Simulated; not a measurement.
Correlation energies from several functionals, in hartree. Species: O4+ [He] 2s2; Kr [Kr]; Bh [Rn] 5f14 6d5 7s2. Calculated with a radial shooting solver on a logarithmic mesh with Libxc functionals: non-relativistic Kohn-Sham, PBE, spin-polarised, spherical densities, point nucleus. Every spin shell is full or empty, so the densities are truly spherical. Functionals are evaluated on that one density, not self-consistently.

\begin{tabular}{lrrr}
functional & O4+ & Kr & Bh \\ \hline
PW92 & -0.30772 & -3.2686 & -11.543 \\
PBE & -0.10089 & -1.7639 & -6.9788 \\
PBEsol & -0.12483 & -2.0139 & -7.7625 \\
LYP & -0.12386 & -1.7493 & -5.9078 \\
P86 & -0.12123 & -2.0059 & -7.8097 \\
AM05 & -0.27003 & -3.0206 & -10.947 \\
SCAN & -0.10284 & -1.7592 & -7.0509 \\
r2SCAN & -0.10319 & -1.7733 & -7.0528 \\
\end{tabular}

Cost: 3 timed runs behind this needed 0.14 to 0.53 s of wall time each, on one thread (processor not recorded).
